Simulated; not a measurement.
Values are calculated unless marked as measured or tabulated.
Sb24+, configuration [Ne] 3s2 3p5 3d9 4f1 (not the ground configuration).

Level of theory: Dirac Kohn-Sham, LDA (Slater exchange, Perdew-Wang correlation), spin-unpolarised, spherical densities, finite nucleus; open shells are shared between the two j in proportion to 2j + 1; Fermi nuclear charge, rms radius 4.6802 fm (a radial shooting solver on a logarithmic mesh with Libxc functionals).

Energy parts (hartree):
part                        energy
total                  -6156.86346
kinetic                 6507.24442
electron-nucleus      -14102.31675
Hartree                 1574.06910
exchange-correlation    -135.86023

Orbitals (lengths in bohr, moments of r in powers of bohr; r(90%) holds 90 % of the orbital's charge):
orbital      occ.  eigenvalue (hartree)  r(90%)      <r>     <r^2>
1s1/2           2             -1143.350  0.0511  0.02844  0.001095
2s1/2           2             -199.6978   0.189   0.1219   0.01758
2p1/2           2             -189.1332   0.169   0.1029   0.01302
2p3/2           4             -179.8223   0.176   0.1084   0.01430
3s1/2           2             -60.95982   0.471   0.3212    0.1178
3p1/2     1.66667             -56.67789   0.464   0.3099    0.1113
3p3/2     3.33333             -54.82659   0.478   0.3200    0.1185
3d3/2         3.6             -47.40765   0.448   0.2873   0.09688
3d5/2         5.4             -47.00748   0.452   0.2904   0.09886
4s1/2           0             -28.11732   0.933   0.6604    0.4897
4p1/2           0             -26.42837   0.948   0.6645    0.4989
4p3/2           0             -25.86706   0.968   0.6792    0.5210
4d3/2           0             -23.08823   0.986   0.6783    0.5257
4d5/2           0             -22.96915   0.992   0.6824    0.5319
4f5/2    0.428571             -20.02085   0.961   0.6524    0.4793
4f7/2    0.571429             -19.99478   0.963   0.6539    0.4813
5f5/2           0             -12.55259    1.70    1.185     1.603
5f7/2           0             -12.53879    1.70    1.187     1.608

The highest occupied level is 4f7/2 at -544.09 eV. The configuration is held as typed, so some empty levels lie below it. The density falls to 0.001 e/bohr^3 at r = 1.45 bohr.

The run behind this took 0.08 s (wall time) on one thread (processor not recorded).
